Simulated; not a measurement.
Reactions of C$_{2}$H$_{6}$FGaO, SMILES `CC[O][GaH][F]`.

Calculated with an electronic-structure code (gas phase, PBE0-D4/def2-TZVP geometries, no zero-point term in ΔE). CCSD(T)/CBS is the MP2 limit (def2-TZVPP, def2-QZVPP) plus CCSD(T) − MP2 in def2-TZVPP, frozen cores. This one scheme is used for every species. DFT in def2-TZVPP. Open shells (•) are unrestricted, without spin–orbit coupling. def2 core potentials past Kr. For Ga, Ge, In, Sn outer-core shells are correlated without core-valence functions, which leaves a few kJ/mol of doubt a bond. Scalar relativity is left out up to krypton. One conformer a species, not always the lowest.

```
                                                                 reaction  CCSD(T)/CBS(def2) (kJ/mol)
      `CC[O][GaH][F]` + `[GaH2][SnH3]` → `[F][GaH][GaH2]` + `CC[O][SnH3]`                           ?
          `CC[O][GaH][F]` + `B[SiH2]CN` → `[BH2][GaH][O]CC` + `NC[SiH2]F`                         -55
                                 `CC[O][GaH][F]` → `[F][GaH]`• + `CC[O]`•                           ?
                               `CC[O][GaH][F]` + H₂ → `CC[O][GaH2]` + H–F                          80
                    `CC[O][GaH][F]` + `OC=S` → `O[C](=S)[GaH][F]` + `CCO`                           ?
             `CC[O][GaH][F]` + `[OH][GeH3]` → `[F][GaH][O][GeH3]` + `CCO`                         -13
                       `CC[O][GaH][F]` + CH₃NH₂ → `CCNC` + `[OH][GaH][F]`                         -21
              `CC[O][GaH][F]` + `B[SiH2]F` → `[F][GaH][F]` + `B[SiH2]OCC`                          21
`CC[O][GaH][F]` + `C=C[B](C)[InH2]` → `C=C[B](C)[GaH][F]` + `CC[O][InH2]`                          28
                 `CC[O][GaH][F]` + `CC(C)C` → `[F][GaH2]` + `CCOC(C)(C)C`                         121
```

Problem. Fill in the missing values. (Best estimate.)

Solution. The program gave: `CC[O][GaH][F]` + `[GaH2][SnH3]` → `[F][GaH][GaH2]` + `CC[O][SnH3]`: +61.7 kJ/mol; `CC[O][GaH][F]` → `[F][GaH]`• + `CC[O]`•: +428.1 kJ/mol; `CC[O][GaH][F]` + `OC=S` → `O[C](=S)[GaH][F]` + `CCO`: +44.4 kJ/mol.

Largest T1 diagnostic: 0.018, for `CC[O]`•.

Wall-clock times of runs on species here (2 to 21 atoms): PBE0-D4/def2-TZVPP single point (29 runs), 0.05 to 12 s each on 2 to 4 threads, plus one NVIDIA H100 GPU for 3 of the runs; PBE0-D4/def2-TZVP vibrational analysis (27 runs), 0.15 s to 5.3 min each on 2 to 4 threads, plus one NVIDIA H100 GPU for one of the runs. They ran on various AMD EPYC, Arm Neoverse and Intel Xeon processors (where recorded). Some hosts and some GPUs were shared, and the program was a development build.
